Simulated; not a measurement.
Ligand exchange: CBrClF2 + GaH2Br → CHClF2 + GaHBr2

Species: CBrClF2 `FC(F)(Cl)Br`, singlet; GaH2Br `[GaH2][Br]`, singlet; CHClF2 (difluorochloromethane) `FC(F)Cl`, singlet; GaHBr2 `[Br][GaH][Br]`, singlet. The partners trade Br for H: C–Br and Ga–H bonds give way to C–H and Ga–Br.

Shapes, held fixed at every level: PBE0-D4/def2-TZVP. Programs: an electronic-structure code. The zero-point and thermal change to 298 K, harmonic and unscaled (PBE0-D4/def2-TZVP), is +14.1 kJ/mol.

Question: Estimate ΔH(298 K) of this reaction.

Answer: The highest level, CCSD(T)/def2-TZVPP, gives ΔH(298 K) = -199.5 kJ/mol; the levels span -210.0 to -174.3. The column of differences is taken from that level and isn't an error. No measured value is set beside it here. Relativity is left out for Br, Ga. Outer-core shells of Br, Ga are correlated, in sets that cover them unevenly. Core time is wall time times threads, on shared x86 and Arm servers, and rough.

| level | kind | ΔH(298 K) (kJ/mol) | less CCSD(T)/def2-TZVPP | core time (sum over the molecules) |
| --- | --- | --- | --- | --- |
| SPW92/def2-TZVPP | LDA | -174.3 | +25.2 | 7.4 s |
| PBE-D4/def2-TZVPP | GGA | -182.7 | +16.8 | 15 s |
| B3LYP-D4/def2-TZVPP | global hybrid | -194.5 | +5.0 | 29 s |
| BHLYP-D4/def2-TZVPP | global hybrid | -210.0 | -10.5 | 22 s |
| wB97X-V/def2-TZVPP | range-separated hybrid | -192.8 | +6.7 | 50 s |
| B2PLYP/def2-TZVPP | double hybrid | -199.7 | -0.2 | 34 s |
| MP2/def2-SVP | perturbation theory | -205.4 | -5.9 | – |
| CCSD(T)/def2-TZVPP | coupled cluster or CI | -199.5 | 0.0 | 2.8 min |

Time and hardware: 36 timed runs behind this (inputs of 4 to 5 atoms) needed 0.55 to 67 s of wall time each (median 3.2 s), on 2 threads (processor not recorded). Of these: PBE-D4/def2-TZVPP single point (4 runs), 1.1 to 2.7 s each; BHLYP-D4/def2-TZVPP single point (4 runs), 1.2 to 4.4 s each; wB97X-V/def2-TZVPP single point (4 runs), 3.1 to 10 s each; PBE0-D4/def2-TZVP vibrational analysis (4 runs), 28 to 67 s each. This isn't a like-for-like benchmark. The program was a development build.
